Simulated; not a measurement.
Reactions of `F[Si](F)(Cl)[GeH3]`.

Program: an electronic-structure code. Geometries: PBE0-D4/def2-TZVP. ΔE: electronic, gas phase. CCSD(T)/CBS adds triple-zeta CCSD(T) − MP2 to the extrapolated MP2 energy (def2 sets, frozen cores). This one scheme is used for every species. DFT in def2-TZVPP. No spin–orbit coupling; open shells (•) take unrestricted orbitals. For Ge outer-core shells are correlated without core-valence functions, which leaves a few kJ/mol of doubt a bond. Scalar relativity is left out up to krypton. One conformer a species, not always the lowest.

```tsv
reaction	CCSD(T)/CBS(def2) (kJ/mol)
`F[Si](F)(Cl)[GeH3]` → `[GeH3]`• + `F[Si](F)Cl`•	344
`F[Si](F)(Cl)[GeH3]` + H₂ → `F[SiH](F)[GeH3]` + HCl	91
`F[Si](F)(Cl)[GeH3]` + NH₃ → `N[Si](F)(F)Cl` + GeH₄	-62
`F[Si](F)(Cl)[GeH3]` + CH₃SH → `CS[Si](F)(F)Cl` + GeH₄	-51
`F[Si](F)(Cl)[GeH3]` → `F[Si]F` + `[Cl][GeH3]`	?
```

Fill in the missing values. (An estimate is asked.)

The calculation gave: `F[Si](F)(Cl)[GeH3]` → `F[Si]F` + `[Cl][GeH3]`: +188.1 kJ/mol.

Largest T1 diagnostic: 0.015, for `F[Si]F`.

Wall-clock times of runs on species here: PBE0-D4/def2-TZVP vibrational analysis (12 runs), 0.15 s to 2.7 min each. They ran on 2 to 4 threads of various AMD EPYC, Arm Neoverse and Intel Xeon processors (where recorded). Some shared hosts; development build.
